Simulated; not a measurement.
The numbers below are computed, except where a source is named.
Species: Rn. Configuration: [Hg] 6p5 6d1 (not the ground configuration). Level of theory: non-relativistic Kohn-Sham, BLYP, spin-polarised, spherical densities, point nucleus; open shells are filled with parallel spins first (spin-orbit coupling, left out, can overturn this in heavy ions); relativity is left out, which matters for an element this heavy (a radial shooting solver on a logarithmic mesh with Libxc functionals).

Radial electron density D(r) = 4 pi r^2 rho(r):

```
   r/bohr * D(r) (the largest magnitude, 158, reaches the edge; | marks zero)
 0.001596 |   *
 0.001888 |    *
 0.002233 |      *
 0.002642 |        *
 0.003125 |          *
 0.003697 |              *
 0.004373 |                 *
 0.005173 |                     *
  0.00612 |                         *
 0.007239 |                              *
 0.008633 |                                 *
  0.01021 |                                    *
  0.01208 |                                      *
  0.01429 |                                      *
   0.0169 |                                     *
     0.02 |                                   *
  0.02365 |                                   *
  0.02798 |                                     *
   0.0331 |                                         *
  0.03916 |                                               *
  0.04632 |                                                    *
  0.05479 |                                                      *
  0.06481 |                                                    *
  0.07667 |                                               *
   0.0907 |                                             *
   0.1073 |                                               *
   0.1269 |                                                   *
   0.1501 |                                                  *
   0.1776 |                                           *
   0.2101 |                                   *
   0.2485 |                               *
    0.294 |                                   *
   0.3478 |                                    *
   0.4114 |                               *
   0.4866 |                     *
   0.5757 |             *
    0.681 |          *
   0.8056 |         *
   0.9529 |        *
    1.127 |     *
    1.333 |   *
    1.577 | *
    1.881 | *
    2.225 |*
    2.632 |*
    3.114 |*
    3.683 *
    4.357 *
    5.154 *
    6.097 *
    7.212 *
    8.532 *
    10.09 *
    11.94 *
    14.12 *
    16.71 *
    19.76 *
    23.38 *
```

D(r) has 4 maxima, at r = 0.0132, 0.0544, 0.137, 0.337 bohr, and minima at 0.0225, 0.0914, 0.245 bohr, inside which lie 1.91, 11.48, 30.71 electrons.

The run behind this needed 0.22 s on one thread (processor not recorded).
